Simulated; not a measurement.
Th55+, configuration [Ar] 3d10 4s2 4p5.

Method: scalar-relativistic Kohn-Sham, BLYP, spin-polarised, spherical densities, finite nucleus; open shells are filled with parallel spins first (spin-orbit coupling, left out, can overturn this in heavy ions); Fermi nuclear charge, rms radius 5.7848 fm; computed with a radial shooting solver on a logarithmic mesh with Libxc functionals.

Energy parts (hartree):
| part | energy |
|---|---|
| total | -24081.8193 |
| kinetic | 28407.4747 |
| electron-nucleus | -56481.3166 |
| Hartree | 4323.9100 |
| exchange-correlation | -331.8874 |

Orbitals (lengths in bohr, moments of r in powers of bohr):
\begin{tabular}{lrrr}
orbital & occ. & eigenvalue (hartree) & <1/r> \\ \hline
1s up & 1 & -4152.394 & 117.9 \\
1s down & 1 & -4152.342 & 117.9 \\
2s up & 1 & -861.3902 & 27.82 \\
2s down & 1 & -861.3619 & 27.82 \\
2p up & 3 & -739.7748 & 23.51 \\
2p down & 3 & -739.7322 & 23.51 \\
3s up & 1 & -295.2018 & 10.43 \\
3s down & 1 & -295.1590 & 10.43 \\
3p up & 3 & -260.9189 & 9.224 \\
3p down & 3 & -260.8708 & 9.224 \\
3d up & 5 & -231.2370 & 8.579 \\
3d down & 5 & -231.1920 & 8.579 \\
4s up & 1 & -141.2145 & 5.068 \\
4s down & 1 & -141.0171 & 5.070 \\
4p up & 3 & -128.4421 & 4.606 \\
4p down & 2 & -128.2431 & 4.607 \\
\end{tabular}

The highest occupied level is 4p down at -3489.7 eV. Summed over all electrons, <r^2> = 1.227 bohr^2, which gives a Langevin (diamagnetic) susceptibility term of -0.972 x 10^-6 cm^3/mol.

Run time: the run behind this took 0.18 s of wall time on one thread (processor not recorded).
